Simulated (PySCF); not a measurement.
**Quadrupole couplings in `[O+]#[N]->[W-]1234([Cl])(<-[N]#[O+])<-[cH]5[cH]->1[cH]->2[cH-]->3[cH]->45`, C₅H₅ClN₂O₂W**

Bonds: W1-C2, W1-C3, W1-C4, W1-C5, W1-C6, W1-N12, W1-N14, W1-Cl16, C2-C3, C2-C6, C3-C4, C4-C5, C5-C6, N12-O13, N14-O15. C2 carries H7; C3 carries H8; C4 carries H9; C5 carries H10; C6 carries H11.

Level of theory for the field gradients with picture change: PBE0/pcSseg-1 (x2c-TZVPall-2c with s functions decontracted on W, pcSseg-1 with s functions decontracted on Cl), two-component X2C with spin–orbit coupling (screened-nuclear two-electron part), no solvent, Gaussian nuclear model, PBE0-D3(BJ)/def2-SVP geometry (PySCF integrals, density fitting).

Quadrupole moments (barn): 35Cl -0.08165, 17O -0.02558, 14N 0.02044.

Question: Give Vzz, the asymmetry η and eQq/h.

Answer: 
| nucleus | atoms | Vzz (au) | η | eQq/h (MHz) |
| --- | --- | --- | --- | --- |
| 35Cl | Cl16 | 1.869 | 0.06 | -35.9 |
| 17O | O13/O15 | -1.576 | 0.44 | 9.47 |
| 14N | N12/N14 | 0.651 | 0.55 | 3.12 |

Question: Where would the pure NQR of 35Cl at Cl16 lie?

Answer: I = 3/2: ν = ½|eQq/h|(1 + η²/3)^½ = 18 MHz, an estimate for the free molecule; solids mostly lie some per cent lower.

Question: What do the heavy atoms' gradients become without picture change?

Answer: 
```json
{"atoms": "W1", "with picture change": "1.961", "without": "1.935"}
```

Vzz in au. Without picture change the untransformed operator acts on decoupled orbitals, whose amplitude near the nucleus is too large, though p and d parts of opposite sign can make the total fall.

The PySCF run behind this (16 atoms in its input) took 22 min of wall time on one thread of Arm Neoverse V2, with a peak memory of 2.7 GiB. The host was shared, so the time is rough.
